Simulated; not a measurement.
Species: the seaborgium ion Sg13+. Configuration: [Rn] 5f7 (the NIST ground configuration).

Method: Dirac Kohn-Sham, relativistic LDA (MacDonald-Vosko exchange, VWN5 correlation), spin-unpolarised, spherical densities, finite nucleus; open shells fill j = l - 1/2 first; Fermi nuclear charge, rms radius 5.97 fm (estimated from 0.836 A^(1/3) + 0.57 fm); computed with a radial shooting solver on a logarithmic mesh with Libxc functionals.

Energy parts (hartree):
| part | energy |
|---|---|
| total | -40555.2445 |
| kinetic | 54394.5459 |
| electron-nucleus | -108328.4037 |
| Hartree | 13857.4273 |
| exchange-correlation | -478.8140 |

Orbitals (lengths in bohr, moments of r in powers of bohr):
1s1/2: occ. 2; eigenvalue (hartree) -6024.726; <1/r> 161.4
2s1/2: occ. 2; eigenvalue (hartree) -1200.542; <1/r> 42.39
2p1/2: occ. 2; eigenvalue (hartree) -1166.327; <1/r> 42.58
2p3/2: occ. 4; eigenvalue (hartree) -878.9122; <1/r> 26.81
3s1/2: occ. 2; eigenvalue (hartree) -323.8738; <1/r> 15.10
3p1/2: occ. 2; eigenvalue (hartree) -307.6405; <1/r> 15.06
3p3/2: occ. 4; eigenvalue (hartree) -238.9091; <1/r> 10.85
3d3/2: occ. 4; eigenvalue (hartree) -213.6526; <1/r> 10.76
3d5/2: occ. 6; eigenvalue (hartree) -201.0231; <1/r> 10.05
4s1/2: occ. 2; eigenvalue (hartree) -96.29178; <1/r> 6.472
4p1/2: occ. 2; eigenvalue (hartree) -88.54174; <1/r> 6.378
4p3/2: occ. 4; eigenvalue (hartree) -69.33584; <1/r> 4.933
4d3/2: occ. 4; eigenvalue (hartree) -57.22633; <1/r> 4.771
4d5/2: occ. 6; eigenvalue (hartree) -53.92532; <1/r> 4.520
4f5/2: occ. 6; eigenvalue (hartree) -37.91670; <1/r> 4.303
4f7/2: occ. 8; eigenvalue (hartree) -36.96228; <1/r> 4.209
5s1/2: occ. 2; eigenvalue (hartree) -30.43208; <1/r> 2.997
5p1/2: occ. 2; eigenvalue (hartree) -27.06644; <1/r> 2.894
5p3/2: occ. 4; eigenvalue (hartree) -21.66453; <1/r> 2.343
5d3/2: occ. 4; eigenvalue (hartree) -16.69621; <1/r> 2.153
5d5/2: occ. 6; eigenvalue (hartree) -15.87204; <1/r> 2.055
5f5/2: occ. 6; eigenvalue (hartree) -9.98478; <1/r> 1.729
5f7/2: occ. 1; eigenvalue (hartree) -9.80725; <1/r> 1.695
6s1/2: occ. 2; eigenvalue (hartree) -11.45036; <1/r> 1.419
6p1/2: occ. 2; eigenvalue (hartree) -10.17442; <1/r> 1.336
6p3/2: occ. 4; eigenvalue (hartree) -8.76049; <1/r> 1.128

The highest occupied level is 6p3/2 at -238.39 eV. For comparison, the ionisation energy in NIST's Atomic Spectra Database is 285 eV (theoretical). In exact Kohn-Sham theory the highest level is minus the ionisation energy, but local and semilocal functionals leave it too shallow, through self-interaction and a potential that decays too fast; potentials with the right tail come closer.

Beside tabulated values, note that spin-unpolarised runs miss the spin-polarisation part of the exchange energy of open shells.

Run time: the calculation behind this took 0.19 s on one thread (processor not recorded).
